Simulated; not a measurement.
Calculated with an electronic-structure code (gas phase, PBE0-D4/def2-TZVP geometries, no zero-point term in ΔE). CBS: MP2 limit from def2 TZ/QZ plus the TZ coupled-cluster correction, frozen cores. This one scheme is used for every species. One conformer a species, not always the lowest.

Reaction (formal exchange of groups at a B–C bond): `BCBC` + `CCO` → `CBCCO` + `BC`

| species | CCSD(T)/CBS(def2) energy (Eh) |
| --- | --- |
| `BCBC` | -130.49141 |
| `CCO` | -154.88256 |
| `CBCCO` | -219.53431 |
| `BC` | -65.83255 |

(1) Work out ΔE.

(2) What do rigid-rotor, harmonic-oscillator terms from PBE0-D4/def2-TZVP frequencies (298.15 K, 1 bar) make of the CCSD(T)/CBS value? (Best estimate.)

Largest T1 diagnostic among the species: 0.011.

Answers

(1) ΔE = (-219.53431) + (-65.83255) − (-130.49141) − (-154.88256) = 0.00711 Eh = +0.19 eV.

(2) The program gave: ΔZPE = -0.05 eV, ΔH = +0.15 eV, ΔS = 3 J/(mol·K), ΔG = +0.15 eV.

In def2-TZVPP, CCSD(T) changes the Hartree–Fock value by +0.04 eV (the triples alone add +0.01 eV) and MP2 changes it by +0.05 eV. Leaving LDA and LC-ωPBE aside and taking each functional with its dispersion term where it has one, the values, not all of them listed here, spread over 0.04 eV, from CAM-B3LYP-D4 to revPBE-D4.

Wall-clock times of runs on species here (7 to 14 atoms): revPBE-D4/def2-TZVPP single point (4 runs), 1.2 to 3.3 s each; PBE0-D4/def2-TZVP vibrational analysis (4 runs), 38 s to 3.3 min each. They ran on 2 to 4 threads of Arm Neoverse V1 or virtual AMD Turin (where recorded). Some hosts were shared, so the times are rough. The program was a development build.
